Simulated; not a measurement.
Breaking the B1–H2 bond in BH5OSi (SMILES BO[SiH3]) (multiplicity 1 held, fragments rigid). Energies count from the point at 1.194 Å.
Geometry at that point (charge 0, multiplicity 1):
```xyz
8

B     -0.3553     0.1677     1.7461
H     -1.1220     0.7228     2.4744
H      0.5157    -0.5422     2.1656
O     -0.4893     0.3573     0.4177
Si     0.3307    -0.2012    -0.9148
H      0.8626     0.9682    -1.6432
H     -0.6298    -0.9343    -1.7642
H      1.4354    -1.0943    -0.4978
```

```csv
level,energy at R = 3.822 Å (kcal/mol),cost
R-HF/cc-pV(D+d)Z,171.76,-
U-HF/cc-pV(D+d)Z,87.37,-
R-MP2/cc-pV(D+d)Z,140.55,-
U-MP2/cc-pV(D+d)Z,102.97,-
R-SCS-MP2/cc-pV(D+d)Z,135.56,-
U-SCS-MP2/cc-pV(D+d)Z,105.36,-
R-CCSD/cc-pV(D+d)Z,114.30,-
R-CCSD(T)/cc-pV(D+d)Z,96.08,-
U-CCSD(T)/cc-pV(D+d)Z,105.63,-
"CASSCF(2,2)/cc-pV(D+d)Z",95.87,-
"SC-NEVPT2 on CASSCF(2,2)/cc-pV(D+d)Z",101.93,×1
"FIC-NEVPT4(SD) on CASSCF(2,2)/cc-pV(D+d)Z",104.83,×1
"FIC-MRCISD on CASSCF(2,2)/cc-pV(D+d)Z",103.80,-
"FIC-MRCISD+Q on CASSCF(2,2)/cc-pV(D+d)Z",105.11,×1
```

The rows run from 87.37 (U-HF/cc-pV(D+d)Z) to 171.76 kcal/mol (R-HF/cc-pV(D+d)Z). In cc-pV(D+d)Z the value moves R-HF 171.76, R-MP2 140.55, R-CCSD 114.30, R-CCSD(T) 96.08, a shift of -75.68 from R-HF to R-CCSD(T). With the bond stretched this far, restricted coupled cluster breaks down: R-CCSD ends too high and the perturbative triples pull R-CCSD(T) too low (the correlated multireference levels give 101.93 to 105.11 kcal/mol), so both values show a failure of the method and not the bond's true energy.

R- and RO- levels are restricted; in cc, def2 and unpolarised 6-31G sets they are followed outwards from rest. Unrestricted levels (U-) break spin symmetry where that is lower. Active spaces are followed from a long bond inwards. Levels need not reach the same state.

Cores are frozen in the correlated methods.

Doubts at one or more of the structures used: a restricted determinant that unrestricted orbitals would lower (R-HF/cc-pV(D+d)Z, R-MP2/cc-pV(D+d)Z, R-SCS-MP2/cc-pV(D+d)Z, R-CCSD/cc-pV(D+d)Z, R-CCSD(T)/cc-pV(D+d)Z); a spin-contaminated determinant (U-HF/cc-pV(D+d)Z, U-MP2/cc-pV(D+d)Z, U-SCS-MP2/cc-pV(D+d)Z, U-CCSD(T)/cc-pV(D+d)Z); other coupled-cluster roots lie near (R-CCSD/cc-pV(D+d)Z, R-CCSD(T)/cc-pV(D+d)Z); T1 above 0.05 (R-CCSD/cc-pV(D+d)Z, R-CCSD(T)/cc-pV(D+d)Z).

Programs: an electronic-structure code. Each number belongs to the level named beside it.

Costs are rough ratios of core time to FIC-NEVPT4(SD) on CASSCF(2,2)/cc-pV(D+d)Z (about 7 s over the structures, on one shared machine); a dash marks a level with no comparable run of its own.
